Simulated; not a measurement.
Pu III, configuration [Rn] 5f5 6d1 (not the ground configuration).

All-electron calculation, scalar-relativistic Kohn-Sham, PBEsol, spin-polarised, spherical densities, point nucleus; open shells are filled with parallel spins first (spin-orbit coupling, left out, can overturn this in heavy ions). Program: a radial shooting solver on a logarithmic mesh with Libxc functionals.

Energy parts (eV):
part                       energy
total                  -804458.49
kinetic                 956509.49
electron-nucleus      -2044812.58
Hartree                 296999.23
exchange-correlation    -13154.64

Orbitals (lengths in bohr, moments of r in powers of bohr; r(90%) holds 90 % of the orbital's charge):
orbital  occ.  eigenvalue (eV)  r(90%)   <1/r>      <r>
1s down     1        -122388.6  0.0245   128.0  0.01320
1s up       1        -122388.6  0.0245   128.0  0.01320
2s up       1        -23085.72  0.0867   30.16  0.05543
2s down     1        -23085.68  0.0867   30.16  0.05543
2p up       3        -19018.86  0.0851   24.82  0.05200
2p down     3        -19018.83  0.0851   24.82  0.05200
3s up       1        -5881.223   0.210   11.09   0.1431
3s down     1        -5880.708   0.210   11.09   0.1431
3p up       3        -4759.149   0.221   9.595   0.1479
3p down     3        -4758.612   0.221   9.596   0.1479
3d up       5        -3822.008   0.208   8.881   0.1347
3d down     5        -3821.578   0.208   8.881   0.1347
4s up       1        -1529.110   0.442   4.845   0.3092
4s down     1        -1528.748   0.442   4.844   0.3092
4p up       3        -1163.135   0.482   4.233   0.3342
4p down     3        -1162.821   0.482   4.232   0.3342
4d up       5        -807.4384   0.512   3.824   0.3463
4d down     5        -807.0923   0.512   3.823   0.3463
4f up       7        -434.4481   0.526   3.483   0.3405
4f down     7        -433.9263   0.526   3.483   0.3404
5s up       1        -355.8006   0.901   2.200   0.6393
5s down     1        -354.0773   0.899   2.205   0.6380
5p up       3        -241.5471    1.03   1.889   0.7213
5p down     3        -239.3034    1.02   1.896   0.7194
5d up       5        -124.6130    1.22   1.573   0.8427
5d down     5        -121.8560    1.22   1.579   0.8401
6s up       1         -66.7183    1.99  0.9441    1.400
6s down     1         -63.7465    2.00  0.9382    1.407
6p up       3         -39.1341    2.48  0.7482    1.726
6p down     3         -36.6235    2.51  0.7393    1.744
5f up       5         -19.7359    2.10   1.017    1.308
5f down     0         -16.7763    2.16   1.006    1.334
6d up       1         -15.0239    3.91  0.4836    2.613
6d down     0         -13.3060    4.06  0.4674    2.699

The highest occupied level is 6d up at -15.024 eV. The configuration is held as typed, so some empty levels lie below it. Spin moment in Bohr magnetons: 6.

Run time: the run behind this took 0.5 s of wall time on one thread (processor not recorded).
